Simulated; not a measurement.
Program: an electronic-structure code. Geometries: PBE0-D4/def2-TZVP. ΔE: electronic, gas phase. CCSD(T)/CBS adds triple-zeta CCSD(T) − MP2 to the extrapolated MP2 energy (def2 sets, frozen cores). DFT in def2-TZVPP. B3LYP here is the variant with VWN-RPA as its local correlation; programs differ in this. Elements past krypton have def2 core potentials. For Nb outer-core shells are correlated without core-valence functions, which leaves a few kJ/mol of doubt a bond. Each species was taken in one conformer, which may not be the lowest.

Consider the redistribution: `CB(O)[SiH2]O` + `[NH2][Nb](=[O])([OH])[Cl]` → `CB(Cl)[SiH2]O` + `[NH2][Nb](=[O])([OH])[OH]`.

```
             level  ΔE (kJ/mol)  difference from CCSD(T)/CBS
            PBE-D4         97.8                         -1.5
         r2SCAN-D4         99.7                          0.4
           PBE0-D4        100.0                          0.7
          B3LYP-D4         99.6                          0.3
           ωB97X-V         96.8                         -2.5
           ωB97M-V         99.3                          0.0
            B2PLYP        102.9                          3.6
               PBE         98.4                         -0.9
            r2SCAN         99.8                          0.5
              PBE0        100.4                          1.1
             B3LYP        100.4                          1.1
     HF/def2-TZVPP         98.6                         -0.7
    MP2/def2-TZVPP        106.2                          6.9
SCS-MP2/def2-TZVPP        103.8                          4.5
   CCSD/def2-TZVPP         99.6                          0.3
CCSD(T)/def2-TZVPP        101.5                          2.2
     HF/def2-QZVPP         99.2                         -0.1
    MP2/def2-QZVPP        105.1                          5.8
SCS-MP2/def2-QZVPP        102.9                          3.6
      HF/CBS(def2)         99.2                         -0.1
     MP2/CBS(def2)        104.0                          4.7
    CCSD/CBS(def2)         97.4                         -1.9
       CCSD(T)/CBS         99.3                            0
```

Largest T1 diagnostic among the species: 0.022, so the coupled-cluster value is less sure than usual.

CCSD(T)/CBS has its own doubt, a few kJ/mol and more with outer-core shells, so smaller differences from it don't rank the levels.

Wall times of runs on species here (8 to 12 atoms): PBE-D4/def2-TZVPP single point (4 runs), 2.4 to 8.1 s each on 2 to 4 threads; B3LYP-D4/def2-TZVPP single point (4 runs), 4.4 to 12 s each on 2 to 4 threads; wB97X-V/def2-TZVPP single point (4 runs), 7.5 to 18 s each on 2 to 4 threads; B97M-V/def2-TZVPP single point (3 runs), 10 to 24 s each on 2 to 4 threads; PBE0-D4/def2-TZVP relaxation (4 runs), 32 s to 3.2 min each on 2 to 4 threads; PBE0-D4/def2-TZVP vibrational analysis (2 runs), 2.8 to 3.2 min each on 4 threads. They ran on Arm Neoverse V1 or Arm Neoverse V2 (where recorded). Some hosts were shared with other jobs. The program was a development build.
